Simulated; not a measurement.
Reactions of CH4AlCl (`[CH3][AlH][Cl]`).

Computed with an electronic-structure code on PBE0-D4/def2-TZVP structures; ΔE is electronic, products minus reactants. CCSD(T)/CBS adds triple-zeta CCSD(T) − MP2 to the extrapolated MP2 energy (def2 sets, frozen cores). This one scheme is used for every species. Functionals use def2-TZVPP. B3LYP here is the variant with VWN-RPA as its local correlation; programs differ in this. For Ge outer-core shells are correlated without core-valence functions, which leaves a few kJ/mol of doubt a bond. Scalar relativity is left out up to krypton. One conformer a species, not always the lowest. Close contacts that the SMILES don't draw, and that count in the energies: O···B 1.68 Å in `BCO`.

```csv
reaction,CCSD(T)/CBS(def2) (eV)
`[CH3][AlH][Cl]` + `NC[SiH3]` → `[CH3][AlH][NH]C[SiH3]` + HCl,0.76
`[CH3][AlH][Cl]` + `BF` → `CBF` + `[AlH2][Cl]`,-0.09
`[CH3][AlH][Cl]` + `F[SiH2]OBS` → `SB[O][AlH][Cl]` + `C[SiH2]F`,-0.42
`[CH3][AlH][Cl]` + `C=[C](C)[GeH2][F]` → `C=[C](C)[AlH][CH3]` + `[F][GeH2][Cl]`,0.95
`[CH3][AlH][Cl]` + `BCO` → `BC[O][AlH][Cl]` + CH₄,-1.46
`[CH3][AlH][Cl]` + `CC#CS[SiH3]` → `[CH3][Al]([CH3])[Cl]` + `C#CS[SiH3]`,?
`[CH3][AlH][Cl]` + `CC(C)N` → `CC(C)[NH][AlH][Cl]` + CH₄,?
`[CH3][AlH][Cl]` + H₂S → `[CH3][AlH][SH]` + HCl,0.51
`[CH3][AlH][Cl]` + `[NH2][AlH2]` → `[CH3][AlH][NH][AlH2]` + HCl,?
`[CH3][AlH][Cl]` + `CNB(C)N` → `C[NH][Al]([CH3])[Cl]` + `CBN`,-0.10
```

(1) Fill in the missing values. (An estimate is asked.)

Largest T1 diagnostic: 0.013, for `BF`.

Answers

(1) The calculation gave: `[CH3][AlH][Cl]` + `CC#CS[SiH3]` → `[CH3][Al]([CH3])[Cl]` + `C#CS[SiH3]`: -0.28 eV; `[CH3][AlH][Cl]` + `CC(C)N` → `CC(C)[NH][AlH][Cl]` + CH₄: -1.04 eV; `[CH3][AlH][Cl]` + `[NH2][AlH2]` → `[CH3][AlH][NH][AlH2]` + HCl: +0.75 eV.

Wall times of runs on species here (2 to 15 atoms): PBE0-D4/def2-TZVPP single point (28 runs), 0.2 to 8.5 s each on 2 to 4 threads, plus one NVIDIA H100 GPU for one of the runs; PBE0-D4/def2-TZVP vibrational analysis (21 runs), 1.5 s to 3.6 min each on 2 to 4 threads. They ran on various AMD EPYC, Arm Neoverse and Intel Xeon processors (where recorded). Some hosts and some GPUs were shared with other jobs. The program was a development build.
